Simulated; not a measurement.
Basis-set series for CHF₂I (`FC(F)I`). Total charge 0; spin multiplicity 1. I: def2 effective core potential. The structure was optimised at the PBE0-D4/def2-TZVP level.

| functional | basis | functions | energy (Eh) | HOMO (eV) | LUMO (eV) |
| --- | --- | --- | --- | --- | --- |
| PBE0-D4 | def2-SVP | 73 | -535.67447 | -7.87 | -1.25 |
| PBE0-D4 | def2-TZVPP | 157 | -535.97735 | -7.97 | -1.41 |
| ωB97M-V | def2-SVP | 73 | -535.80569 | -10.04 | 0.87 |
| ωB97M-V | def2-TZVPP | 157 | -536.11565 | -10.16 | 0.60 |

(1) Give the rows for def2-QZVPP. (Estimate.)

Results:

(1) Computed: 
```
functional       basis  functions  energy (Eh)  HOMO (eV)  LUMO (eV)
   PBE0-D4  def2-QZVPP        283   -535.99079      -8.00      -1.47
   ωB97M-V  def2-QZVPP        283   -536.12859     -10.19       0.48
```

Positive LUMOs are unbound and depend on the basis.

Wall times of runs on this molecule (5 atoms): PBE0-D4/def2-SVP single point, 0.95 s; PBE0-D4/def2-TZVP vibrational analysis, 48 s. They ran on 2 threads (processor not recorded). The program was a development build.
